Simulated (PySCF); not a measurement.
Isomers of CH7BN2. Gas-phase values, no solvent. One relaxed conformer stands for each flexible species; it need not be the lowest. Strings in code marks are SMILES.

The HOMO–LUMO gap from two functionals at the same geometries (B3LYP-D3(BJ)/def2-TZVP), both in PySCF: PBE-D3(BJ)/def2-TZVP and B3LYP-D3(BJ)/def2-TZVP. B3LYP has the VWN-RPA correlation part, as in Gaussian. 

```json
[
 {"species": "`NCBN`", "PBE-D3(BJ)/def2-TZVP (eV)": "4.57"},
 {"species": "`BC(N)N`", "PBE-D3(BJ)/def2-TZVP (eV)": "3.07"},
 {"species": "`CNBN` (C–N–B–N torsion 180°)", "PBE-D3(BJ)/def2-TZVP (eV)": "5.44"},
 {"species": "`BNCN`", "PBE-D3(BJ)/def2-TZVP (eV)": "5.08"}
]
```

### Question
What does B3LYP-D3(BJ)/def2-TZVP give for each?

### Answer

- `NCBN`: 6.59
- `BC(N)N`: 5.07
- `CNBN` (C–N–B–N torsion 180°): 7.00
- `BNCN`: 7.01
Over these rows, drawn at random from the members with no instability flagged (it was tested for open shells, ions and some series alone), PBE minus B3LYP-D3(BJ): mean -1.88 eV, from -2.02 eV to -1.56 eV.
